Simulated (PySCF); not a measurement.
Cu(CO)(N(SiH3)2), CH6CuNOSi2 (singlet state).
SMILES: `[O+]#[C-]->[Cu][N]([SiH3])[SiH3]`

Jobs on this species (12 atoms, 84 electrons) with PySCF (density fitting). Hardware of each: one thread of an Arm Neoverse V1, no GPU (shared host). Other jobs ran on the host; a repeat could differ by tens of per cent or more. Peak memory is the resident size of the whole Python process, interpreter and libraries included.

Question: Rank these jobs by wall time, shortest first.
A. B3LYP/pcSseg-1 (pcSseg-2 on Cu); shieldings; 202 basis functions
B. PBE0-D3(BJ)/def2-SVP, grid level 1; geometry optimisation from a GFN2-xTB start shaken at random; 139 basis functions
C. wB97X-D/def2-SVPD; 15 singlets by full TDDFT, 4 Tamm–Dancoff triplets, polarisability, ΔSCF ions, density and orbital grids written; 193 basis functions

Answer: A (30 s), B (81 s), C (2.5 min).

All jobs:

| level and settings | work | basis functions | SCF cycles | wall time | peak memory |
| --- | --- | --- | --- | --- | --- |
| B3LYP/pcSseg-1 (pcSseg-2 on Cu) | shieldings | 202 | 20 | 30 s | 1.1 GiB |
| PBE0/pcSseg-1 (pcSseg-2 on Cu) | shieldings, charges and field gradients, density and orbital grids written | 202 | 17 | 45 s | 1.1 GiB |
| PBE/pcSseg-1 (pcSseg-2 on Cu) | shieldings | 202 | 23 | 46 s | 1.0 GiB |
| delta-SCF UKS SCAN, pcX-2 on the ionised atom (unc-x2c-TZVPall on a metal), pcseg-1 elsewhere, spin-free X2C | ΔSCF core ionisation, 6 holes | 203 | 155 | 66 s | 0.64 GiB |
| PBE0-D3(BJ)/def2-SVP, grid level 1 | geometry optimisation from a GFN2-xTB start shaken at random | 139 | 64 | 81 s | 0.54 GiB |
| wB97X-D/def2-SVPD | 15 singlets by full TDDFT, 4 Tamm–Dancoff triplets, polarisability, ΔSCF ions, density and orbital grids written | 193 | 14 | 2.5 min | 1.1 GiB |

Question: What do all jobs in the table cost together?

Answer: About 7.0 min; the longest takes about 36 % of that, and about 5 times as long as the shortest.
